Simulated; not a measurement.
Ts, configuration [Rn] 5f14 6d10 7s2 7p5 (a chosen configuration; the ground configuration is not known).

Method: Dirac Kohn-Sham, PBE, spin-unpolarised, spherical densities, point nucleus; open shells fill j = l - 1/2 first; computed with a radial shooting solver on a logarithmic mesh with Libxc functionals.

Energy parts (hartree):
part                        energy
total                  -53840.0985
kinetic                 85085.3159
electron-nucleus      -156893.9527
Hartree                 18746.3405
exchange-correlation     -777.8022

Orbitals (lengths in bohr, moments of r in powers of bohr; r(max) is where P^2 peaks; r(90%) holds 90 % of the orbital's charge):
[
 {"orbital": "1s1/2", "occ.": "2", "eigenvalue (hartree)": "-8053.026", "r(max)": "0.004490", "r(90%)": "0.0171", "small-component weight": "2.37e-01"},
 {"orbital": "2s1/2", "occ.": "2", "eigenvalue (hartree)": "-1676.396", "r(max)": "0.03120", "r(90%)": "0.0593", "small-component weight": "5.92e-02"},
 {"orbital": "2p1/2", "occ.": "2", "eigenvalue (hartree)": "-1623.204", "r(max)": "0.01965", "r(90%)": "0.0497", "small-component weight": "5.92e-02"},
 {"orbital": "2p3/2", "occ.": "4", "eigenvalue (hartree)": "-1101.985", "r(max)": "0.03281", "r(90%)": "0.0692", "small-component weight": "4.26e-02"},
 {"orbital": "3s1/2", "occ.": "2", "eigenvalue (hartree)": "-453.6212", "r(max)": "0.09106", "r(90%)": "0.146", "small-component weight": "2.07e-02"},
 {"orbital": "3p1/2", "occ.": "2", "eigenvalue (hartree)": "-430.7529", "r(max)": "0.08270", "r(90%)": "0.139", "small-component weight": "2.07e-02"},
 {"orbital": "3p3/2", "occ.": "4", "eigenvalue (hartree)": "-303.4971", "r(max)": "0.1080", "r(90%)": "0.174", "small-component weight": "1.57e-02"},
 {"orbital": "3d3/2", "occ.": "4", "eigenvalue (hartree)": "-273.3404", "r(max)": "0.08130", "r(90%)": "0.154", "small-component weight": "1.56e-02"},
 {"orbital": "3d5/2", "occ.": "6", "eigenvalue (hartree)": "-253.2359", "r(max)": "0.08723", "r(90%)": "0.162", "small-component weight": "1.47e-02"},
 {"orbital": "4s1/2", "occ.": "2", "eigenvalue (hartree)": "-132.8261", "r(max)": "0.2026", "r(90%)": "0.301", "small-component weight": "8.16e-03"},
 {"orbital": "4p1/2", "occ.": "2", "eigenvalue (hartree)": "-122.1241", "r(max)": "0.1974", "r(90%)": "0.299", "small-component weight": "8.03e-03"},
 {"orbital": "4p3/2", "occ.": "4", "eigenvalue (hartree)": "-85.30927", "r(max)": "0.2433", "r(90%)": "0.364", "small-component weight": "6.13e-03"},
 {"orbital": "4d3/2", "occ.": "4", "eigenvalue (hartree)": "-70.48353", "r(max)": "0.2293", "r(90%)": "0.359", "small-component weight": "5.89e-03"},
 {"orbital": "4d5/2", "occ.": "6", "eigenvalue (hartree)": "-64.94035", "r(max)": "0.2405", "r(90%)": "0.375", "small-component weight": "5.53e-03"},
 {"orbital": "4f5/2", "occ.": "6", "eigenvalue (hartree)": "-45.55765", "r(max)": "0.1953", "r(90%)": "0.355", "small-component weight": "5.17e-03"},
 {"orbital": "4f7/2", "occ.": "8", "eigenvalue (hartree)": "-43.90327", "r(max)": "0.2000", "r(90%)": "0.362", "small-component weight": "5.02e-03"},
 {"orbital": "5s1/2", "occ.": "2", "eigenvalue (hartree)": "-36.33997", "r(max)": "0.4018", "r(90%)": "0.580", "small-component weight": "3.17e-03"},
 {"orbital": "5p1/2", "occ.": "2", "eigenvalue (hartree)": "-31.58116", "r(max)": "0.4054", "r(90%)": "0.593", "small-component weight": "3.04e-03"},
 {"orbital": "5p3/2", "occ.": "4", "eigenvalue (hartree)": "-20.69567", "r(max)": "0.4898", "r(90%)": "0.717", "small-component weight": "2.26e-03"},
 {"orbital": "5d3/2", "occ.": "4", "eigenvalue (hartree)": "-14.30725", "r(max)": "0.5025", "r(90%)": "0.763", "small-component weight": "2.01e-03"},
 {"orbital": "5d5/2", "occ.": "6", "eigenvalue (hartree)": "-12.84335", "r(max)": "0.5248", "r(90%)": "0.798", "small-component weight": "1.87e-03"},
 {"orbital": "6s1/2", "occ.": "2", "eigenvalue (hartree)": "-7.57768", "r(max)": "0.7807", "r(90%)": "1.15", "small-component weight": "1.03e-03"},
 {"orbital": "6p1/2", "occ.": "2", "eigenvalue (hartree)": "-5.78219", "r(max)": "0.8152", "r(90%)": "1.22", "small-component weight": "9.18e-04"},
 {"orbital": "5f5/2", "occ.": "6", "eigenvalue (hartree)": "-5.19552", "r(max)": "0.5519", "r(90%)": "0.924", "small-component weight": "1.44e-03"},
 {"orbital": "5f7/2", "occ.": "8", "eigenvalue (hartree)": "-4.86017", "r(max)": "0.5634", "r(90%)": "0.946", "small-component weight": "1.39e-03"},
 {"orbital": "6p3/2", "occ.": "4", "eigenvalue (hartree)": "-3.23739", "r(max)": "1.003", "r(90%)": "1.53", "small-component weight": "6.05e-04"},
 {"orbital": "6d3/2", "occ.": "4", "eigenvalue (hartree)": "-1.22427", "r(max)": "1.150", "r(90%)": "1.91", "small-component weight": "4.09e-04"},
 {"orbital": "6d5/2", "occ.": "6", "eigenvalue (hartree)": "-0.99631", "r(max)": "1.215", "r(90%)": "2.05", "small-component weight": "3.61e-04"},
 {"orbital": "7s1/2", "occ.": "2", "eigenvalue (hartree)": "-0.88685", "r(max)": "1.672", "r(90%)": "2.68", "small-component weight": "2.08e-04"},
 {"orbital": "7p1/2", "occ.": "2", "eigenvalue (hartree)": "-0.44836", "r(max)": "1.891", "r(90%)": "3.24", "small-component weight": "1.45e-04"},
 {"orbital": "7p3/2", "occ.": "3", "eigenvalue (hartree)": "-0.16624", "r(max)": "2.596", "r(90%)": "4.81", "small-component weight": "6.43e-05"}
]

The highest occupied level is 7p3/2 at -4.524 eV. Summed over all electrons, <r^2> = 97.84 bohr^2, which gives a Langevin (diamagnetic) susceptibility term of -77.5 x 10^-6 cm^3/mol. The density falls to 0.001 e/bohr^3 at r = 4.89 bohr.

Timing: the calculation behind this took 0.2 s (wall time) on one thread (processor not recorded).
